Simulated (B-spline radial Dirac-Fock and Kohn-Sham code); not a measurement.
## Atomic neptunium: differential elastic cross section for electrons at 1.8 keV

Model: relativistic (Dirac) partial waves in the static field of the Dirac-Fock atom with Furness-McCarthy exchange, without polarisation or absorption potentials. Program: a radial finite-basis atomic code.

The run's input, task.json:

```json
{"items": [{
  "Z": 93,
  "q": 0,
  "cfg": [[1, 0, 2], [2, 0, 2], [2, 1, 6], [3, 0, 2], [3, 1, 6], [3, 2, 10], [4, 0, 2], [4, 1, 6], [4, 2, 10], [4, 3, 14], [5, 0, 2], [5, 1, 6], [5, 2, 10], [5, 3, 4], [6, 0, 2], [6, 1, 6], [6, 2, 1], [7, 0, 2]],
  "A": 237,
  "rrms": 5.7436,
  "do": "elastic",
  "energies": [[1800.0, 0]],
  "theta": [5, 10, 15, 20, 25, 30, 35, 40, 45, 50, 55, 60, 65, 70, 75, 80, 85, 90, 95, 100, 105, 110, 115, 120, 125, 130, 135, 140, 145, 150, 155, 160, 165, 170, 175]
}]}
```

Run with: `python xray2_run.py task.json out`

```csv
θ (°),dσ/dΩ (a₀²/sr),Sherman function
5,92.9,0.000
10,15.5,-0.002
15,4.70,0.001
20,2.16,0.011
25,1.20,0.021
30,0.740,0.017
35,0.483,-0.006
40,0.326,-0.047
45,0.232,-0.086
50,0.178,-0.094
55,0.150,-0.050
60,0.135,0.029
65,0.125,0.112
70,0.112,0.177
75,0.0912,0.221
80,0.0650,0.237
85,0.0394,0.182
90,0.0226,-0.095
95,0.0216,-0.467
100,0.0389,-0.381
105,0.0702,-0.219
110,0.105,-0.115
115,0.131,-0.047
120,0.136,0.003
125,0.116,0.048
130,0.0761,0.102
135,0.0314,0.190
140,0.00378,0.122
145,0.0157,-0.487
150,0.0828,-0.199
155,0.208,-0.115
160,0.378,-0.073
165,0.566,-0.048
170,0.738,-0.029
175,0.858,-0.014
```

The total elastic cross section is 11.4 a₀², the first transport cross section 1.65 a₀² and the second, weighted with (3/2) sin²θ, 1.61 a₀². The mean deflection is ⟨1 − cos θ⟩ = 0.145, and 6.1 % of the collisions scatter beyond 90°.

On this grid of angles the cross section has minima near 95°, 140°, from interference among the few low partial waves with large phase shifts.

Values without a named source are computed, but for edge energies of neutral atoms, which are taken from tables.
